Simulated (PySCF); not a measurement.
C3H8AlNO.
SMILES with atom numbers: `[CH3:1][C:2]#[N+:3][AlH2-:4][O:5][CH3:6]` (hydrogens: H7, H8, H9 on C1; H10, H11 on Al4; H12, H13, H14 on C6)

Structure used (PBE0-D3(BJ)/def2-SVP), in Å, numbered top down from 1:
```xyz
14
C3H8AlNO angstrom
C      3.0338    0.9263   -0.2545
C      1.8176    0.2106    0.0593
N      0.8480   -0.3575    0.3099
Al    -0.8954   -1.3892    0.6790
O     -1.8488   -0.8893   -0.6738
C     -2.6637    0.1999   -0.8999
H      3.6323    0.3477   -0.9723
H      2.7850    1.9022   -0.6949
H      3.6190    1.0838    0.6625
H     -0.3221   -2.8729    0.5705
H     -1.2686   -0.7463    2.0999
H     -3.0204    0.6861    0.0325
H     -2.1534    0.9877   -1.4934
H     -3.5647   -0.0899   -1.4742
```

Level of theory: PBE0-D3(BJ)/def2-SVP geometry optimisation, gas phase (PySCF).

Masses are those of the commonest isotopes; rigid-rotor values at the optimised geometry. The values belong to one conformer with, in the numbering `[CH3:1][C:2]#[N+:3][AlH2-:4][O:5][CH3:6]`, N3–Al4–O5–C6 -86°.

What are A, B and C (cm⁻¹)?

Ia = 94.54, Ib = 418.86, Ic = 491.05 u·Å²; 505379 MHz·u·Å²/I gives 5346, 1207 and 1029 MHz, that is A = 0.17832, B = 0.04025, C = 0.03433 cm⁻¹.

What kind of rotor is it?

A near-prolate asymmetric top: κ = (2 × 1207 − 5346 − 1029)/(5346 − 1029) = -0.92.

What does the inertial defect say?

Not planar: Δ = Ic − Ia − Ib = -22.35 u·Å². For a rigid frame Δ = −2 Σ m c², so Σ m c² = 11.17 u·Å² lies off the ab plane: 7.17 from hydrogen and 4.00 from heavier atoms. The atom farthest from that plane is 1.63 Å away.

List the rotational levels J(Ka,Kc) to J = 5 (MHz).

Above 0(0,0):
J = 1: 1(0,1) 2236, 1(1,1) 6375, 1(1,0) 6552
J = 2: 2(0,2) 6702, 2(1,2) 10669, 2(1,1) 11201, 2(2,1) 23619, 2(2,0) 23625
J = 3: 3(0,3) 13387, 3(1,3) 17107, 3(1,2) 18171, 3(2,2) 30326, 3(2,1) 30354, 3(3,1) 51470, 3(3,0) 51470
J = 4: 4(0,4) 22274, 4(1,4) 25684, 4(1,3) 27457, 4(2,3) 39265, 4(2,2) 39348, 4(3,2) 60424, 4(3,1) 60424, 4(4,1) 90009, 4(4,0) 90009
J = 5: 5(0,5) 33343, 5(1,5) 36396, 5(1,4) 39054, 5(2,4) 50431, 5(2,3) 50625, 5(3,3) 71620, 5(3,2) 71623, 5(4,2) 101200, 5(4,1) 101201, 5(5,1) 139241, 5(5,0) 139241
The levels of one J sum to (2J + 1)J(J + 1)(A + B + C)/3.

Which types of transition are allowed, and where do some lines up to J = 5 fall?

The dipole components are |μa| = 7.87 D, |μb| = 3.14 D, |μc| = 0.50 D. Intensities carry the squares of the components, which stand as 1.00 : 0.16 : 0.00 (a : b : c). Some lines, for components of 0.1 D or more:

| type | branch | J(Ka,Kc) | MHz | lower level (cm⁻¹) |
| --- | --- | --- | --- | --- |
| a | R | 2(1,2) ← 1(1,1) | 4294 | 0.213 |
| a | R | 4(1,4) ← 3(1,3) | 8577 | 0.571 |
| a | R | 5(3,3) ← 4(3,2) | 11197 | 2.016 |
| a | R | 5(2,3) ← 4(2,2) | 11276 | 1.313 |
| a | R | 5(1,4) ← 4(1,3) | 11597 | 0.916 |
| b | Q | 4(2,2) ← 4(1,3) | 11891 | 0.916 |
| c | R | 2(2,0) ← 1(1,0) | 17072 | 0.219 |
| c | R | 3(3,0) ← 2(2,0) | 27845 | 0.788 |
| c | R | 4(3,2) ← 3(2,2) | 30097 | 1.012 |
| b | R | 4(3,1) ← 3(2,2) | 30098 | 1.012 |
| b | R | 5(3,2) ← 4(2,3) | 32358 | 1.310 |
| b | R | 5(4,2) ← 4(3,1) | 40776 | 2.016 |
| b | R | 5(5,1) ← 4(4,0) | 49231 | 3.002 |
| b | R | 5(5,0) ← 4(4,1) | 49231 | 3.002 |

Estimate the classical rotational partition function at 10 K, 25 K and 100 K.

Point group C1, symmetry number σ = 1; q = (√π/σ)·√((kT/h)³/(ABC)), k/h = 20836.6 MHz/K: 2070 at 10 K, 8180 at 25 K, 65400 at 100 K.

Not checked by PBE0-D3(BJ)/def2-SVP frequencies. Zero-point vibration and centrifugal distortion are left out. A rigid rotor knows nothing of internal rotation, which can split or shift real lines. Quadrupole hyperfine structure (14N, 27Al) is left out.

Timing: the PBE0-D3(BJ)/def2-SVP geometry optimisation behind this (14 atoms in its input) took 3.8 min of wall time on one thread (processor not recorded).
